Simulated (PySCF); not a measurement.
B(H)3(SMe2) cation (C₂H₉BS), SMILES B.CSC (of its parts, which are bonded in the computed structure), charge +1, multiplicity 2. Atoms are numbered in the order given.

```xyz
13

B      1.5095     0.3356     0.8587
H      2.3178    -0.5377     0.9188
H      1.8030     1.5341     0.5380
H      1.5478     1.2397     1.7676
C     -0.0255    -1.4268    -0.9079
S     -0.2256    -0.1520     0.3807
C     -0.9987     1.2571    -0.4802
H      0.5468    -1.0241    -1.7535
H     -1.0339    -1.7369    -1.2108
H      0.5017    -2.2671    -0.4367
H     -0.4059     1.5384    -1.3602
H     -1.0573     2.0818     0.2431
H     -2.0123     0.9440    -0.7630
```
Charge +1, spin multiplicity 2.

The structure is a stationary point at B3LYP-D3(BJ)/def2-SVP. The spin state was assumed, not searched. The isomer is the one that the SMILES or the coordinates give; other isomers of the formula were not compared.

Method: r2SCAN/def2-TZVP in PySCF.

ESP charges are fitted to the potential on shells at 1.4 to 2.0 van der Waals radii. Atomic charges (e):

| atom | meta-Löwdin | Löwdin | ESP fit | Mulliken spin |
|---|---|---|---|---|
| B1 | -0.35 | -0.65 | -0.29 | 0.46 |
| H2 | 0.09 | 0.08 | 0.10 | -0.01 |
| H3 | 0.20 | 0.22 | 0.20 | 0.23 |
| H4 | 0.21 | 0.23 | 0.21 | 0.23 |
| C5 | -0.40 | -0.38 | -0.60 | 0.02 |
| S6 | 0.63 | 1.03 | 0.39 | 0.06 |
| C7 | -0.41 | -0.39 | -0.62 | 0.02 |
| H8 | 0.16 | 0.14 | 0.26 | 0.01 |
| H9 | 0.18 | 0.14 | 0.27 | 0.00 |
| H10 | 0.18 | 0.15 | 0.28 | 0.00 |
| H11 | 0.16 | 0.14 | 0.26 | 0.00 |
| H12 | 0.18 | 0.14 | 0.26 | 0.00 |
| H13 | 0.18 | 0.14 | 0.28 | 0.00 |

Computed Mayer and Wiberg (Löwdin basis) orders of the bonds:
| bond | Mayer | Wiberg |
|---|---|---|
| B1–H2 | 0.97 | 0.93 |
| B1–H3 | 0.70 | 0.69 |
| B1–H4 | 0.69 | 0.69 |
| B1–S6 | 1.03 | 1.44 |
| C5–S6 | 0.95 | 1.26 |
| S6–C7 | 0.95 | 1.27 |
| C5–H8 | 0.94 | 0.92 |
| C5–H9 | 0.94 | 0.92 |
| C5–H10 | 0.93 | 0.91 |
| C7–H11 | 0.94 | 0.92 |
| C7–H12 | 0.94 | 0.91 |
| C7–H13 | 0.94 | 0.92 |
